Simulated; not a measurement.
Species: Fm80+. Configuration: [Ar] 3d2. All-electron calculation, scalar-relativistic Kohn-Sham, PBEsol, spin-polarised, spherical densities, point nucleus; open shells are filled with parallel spins first (spin-orbit coupling, left out, can overturn this in heavy ions). Program: a radial shooting solver on a logarithmic mesh with Libxc functionals.

Local quantities along the radius. ELF = 1/(1 + alpha^2) is the electron localisation function; alpha = (tau - tau_W)/tau_unif compares the Pauli kinetic energy density with that of the uniform gas (summed over spins). tau is taken from the large components.

```
   r/bohr * ELF (the largest magnitude, 1, reaches the edge; | marks zero)
0.0005603 |                                                      *
0.0007065 |                                                      *
 0.000891 |                                                      *
 0.001124 |                                                      *
 0.001417 |                                                      *
 0.001787 |                                                      *
 0.002254 |                                                      *
 0.002842 |                                                      *
 0.003585 |                                                      *
 0.004521 |                                                      *
 0.005701 |                                                     *
  0.00719 |                                                   *
 0.009067 |                                             *
  0.01143 |                                *
  0.01442 |                    *
  0.01819 |                  *
  0.02293 |                          *
  0.02892 |                                     *
  0.03648 |                                           *
    0.046 |                                         *
  0.05801 |                        *
  0.07258 |           *
  0.09153 |                      *
   0.1154 |                                         *
   0.1456 |                                             *
   0.1836 |                                       *
   0.2315 |                 *
    0.292 | *
   0.3682 *
   0.4643 *
```

On this mesh the ELF has minima near r = 0.016, 0.073 bohr, which separate the shells, and maxima near 0.041 (0.81), 0.15 (0.84).

The calculation behind this took 0.15 s of wall time on one thread of Arm Neoverse V2. The host was shared with other jobs.
